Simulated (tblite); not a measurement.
C5H12OSi.
Atom-mapped SMILES: `[CH3:1][CH2:2][C@H:3]1[CH2:4][Si@H:5]([OH:6])[CH2:7]1` (hydrogens: H8, H9, H10 on C1; H11, H12 on C2; H13 on C3; H14, H15 on C4; H16 on Si5; H17 on O6; H18, H19 on C7)

Computed with GFN2-xTB (tblite), gas phase: L-BFGS steps from a force-field or distance-geometry start until the largest atomic force falls under 0.01 eV/Å.

Geometry at step 20:
```
atom  x, y, z in Å
C1      2.5303    0.0476    0.3290
C2      1.4485   -0.3205   -0.6762
C3      0.0807    0.1635   -0.1994
C4     -1.1109   -0.0051   -1.1727
Si5    -2.2916   -0.1582    0.3290
O6     -2.9545    1.2723    0.7556
C7     -0.5448   -0.5589    1.0195
H8      2.6228    1.1268    0.4236
H9      2.2902   -0.3602    1.3036
H10     3.4849   -0.3516    0.0109
H11     1.4389   -1.4042   -0.8436
H12     1.6794    0.1610   -1.6299
H13     0.1573    1.2291    0.0471
H14    -1.2394    0.8158   -1.8795
H15    -1.0037   -0.9255   -1.7430
H16    -3.4492   -1.0184    0.4919
H17    -2.6074    2.1058    0.4539
H18    -0.2412   -0.1880    1.9999
H19    -0.3001   -1.6220    0.9728
```

Question: Give the atomic forces at this geometry.

Answer: 
```tsv
atom	Fx (eV/Å)	Fy (eV/Å)	Fz (eV/Å)
C1	-0.011	-0.061	-0.016
C2	-0.258	0.085	-0.004
C3	-0.127	0.055	0.063
C4	0.039	0.008	-0.014
Si5	0.061	0.001	-0.008
O6	-0.057	-0.139	0.013
C7	0.034	0.039	-0.016
H8	-0.029	0.028	-0.019
H9	0.004	-0.065	0.128
H10	0.195	-0.046	-0.011
H11	-0.065	0.131	0.085
H12	-0.044	-0.039	-0.064
H13	0.139	-0.016	-0.033
H14	0.031	-0.071	0.006
H15	-0.024	0.028	-0.022
H16	0.088	-0.077	-0.058
H17	0.091	0.051	0.034
H18	0.021	-0.004	-0.139
H19	-0.088	0.090	0.074
```

The largest, 0.27 eV/Å, acts on C2; the rms over all components is 0.076 eV/Å. The forces sum to zero within rounding, as they must for an isolated molecule in no field.

Question: Give the force on C2 in Eh/bohr and in nN.

Answer: 0.272 eV/Å ÷ 51.422 = 0.00528 Eh/bohr, and 0.272 eV/Å × 1.602 = 0.44 nN.

Question: How far is this geometry from the end of the optimisation?

Answer: 0.110 eV above it, and 0.465 Å rms away after alignment. The bonds farthest from their final lengths, with half the difference of the two atoms' forces along the bond (positive lengthens):

```csv
bond,now (Å),final (Å),force along bond (eV/Å)
Si5–C7,1.921,1.911,-0.02
C4–Si5,1.916,1.910,0.00
C1–H10,1.083,1.088,+0.09
C2–C3,1.527,1.523,-0.05
C7–H19,1.092,1.088,-0.04
Si5–O6,1.633,1.629,-0.03
```

The angle farthest from its final value is C4–Si5–H16, 128.8° against 121.4°.

What follows is the cost of the whole relaxation. Time: 1.3 s wall. Hardware: one thread of an Arm Neoverse N1, on a shared host.
